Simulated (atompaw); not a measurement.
Hg (Z = 80): variants of one PAW (atompaw) potential

Base potential:

* Element: Hg
* Generator: atompaw 4.2.0.5
* Type: PAW
* Functional: PBE
* Relativity: scalar-relativistic
* Frozen core: [Kr] 4d10 4f14
* Valence charge: 20
* Reference configuration: 5s2 5p6 5d10 6s1.75 6p0 (charge +0.25)
* Partial waves: 5s (bound); 6s (bound); 5p (bound); 6p (bound, empty); 5d (bound); 5d channel at 0.95 Ry
* Local potential: bessel scheme, radius 1.35 bohr
* Core correction: smooth core density matched at 1.25 bohr
* Augmentation charge: sinc compensation charge, radius 1.70 bohr; PAW radius 1.80 bohr; waves and projectors: bloechl

Cutoffs, loose and tight: the cutoffs (Ry, on a coarse ladder) from which the occupation-weighted sum of valence levels, in a spherical-Bessel basis at the reference potential, stays within 10 and 1 mRy of its value at 400 Ry. They see the waves, projectors and local potential, not the compensation charge or the core. A dash means not determined.

| change | outcome | cutoff, loose | cutoff, tight | bound ghosts |
| --- | --- | --- | --- | --- |
| base | generated | 50 Ry | 60 Ry | none |
| wave 5d channel at 0.95 Ry becomes 5d channel at -0.72 Ry | failed: atompaw: The overlap operator has at least one negative eigenvalue! | – | – | – |
| wave 5d channel at 0.95 Ry becomes 5d channel at -0.58 Ry | failed: atompaw: The overlap operator has at least one negative eigenvalue! | – | – | – |
| wave 5d channel at 0.95 Ry becomes 5d channel at -0.3 Ry | generated | 45 Ry | 60 Ry | none |
| wave 5d channel at 0.95 Ry becomes 5d channel at 0.39 Ry | generated | 45 Ry | 60 Ry | none |
| wave 5d channel at 0.95 Ry becomes 5d channel at 1.04 Ry | generated | 50 Ry | 60 Ry | none |
| wave 5d channel at 0.95 Ry becomes 5d channel at 3.91 Ry | generated | 50 Ry | 60 Ry | none |
| wave 5d channel at 0.95 Ry becomes 5d channel at 6.18 Ry | generated | 50 Ry | 60 Ry | none |

Time and hardware: 8 timed runs behind this (2 unconverged or failed) lasted 9.1 to 9.9 s of wall time each (median 9.5 s), on one thread (processor not recorded).
